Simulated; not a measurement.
Polarisability of the phosphorus ion P5+, [Ne], at imaginary frequency. Calculated with a radial shooting solver on a logarithmic mesh with Libxc functionals: scalar-relativistic Kohn-Sham, PBE, spin-polarised, spherical densities, finite nucleus; Fermi nuclear charge, rms radius 3.1889 fm. Response by self-consistent Sternheimer equations with the Hartree and adiabatic LDA kernel, the relativistic mass of each level held fixed and spin-orbit coupling left out.

w (hartree),alpha1(iw) (bohr^3),alpha2(iw) (bohr^5)
0.00266,0.1104,0.05764
0.0143,0.1104,0.05764
0.0360,0.1104,0.05764
0.0697,0.1104,0.05763
0.118,0.1104,0.05762
0.186,0.1103,0.05760
0.280,0.1102,0.05755
0.413,0.1100,0.05745
0.605,0.1095,0.05724
0.892,0.1085,0.05677
1.35,0.1062,0.05572
2.12,0.1007,0.05316
3.59,0.08711,0.04673
6.94,0.05755,0.03200
17.5,0.01866,0.01070

Static values: alpha1 = 0.1104 bohr^3 (0.01636 angstrom^3; uncoupled 0.1226), alpha2 = 0.05764 bohr^5, alpha3 = 0.04942 bohr^7. C6 = 0.06724, C8 = 0.1816, triple-dipole C9 = 0.005415 atomic units. One-pole (London) frequency 4 C6 / (3 alpha1^2) = 7.357 hartree, against 7.346 for minus the highest occupied eigenvalue.

The calculation behind this took 0.53 s of wall time on one thread (processor not recorded).
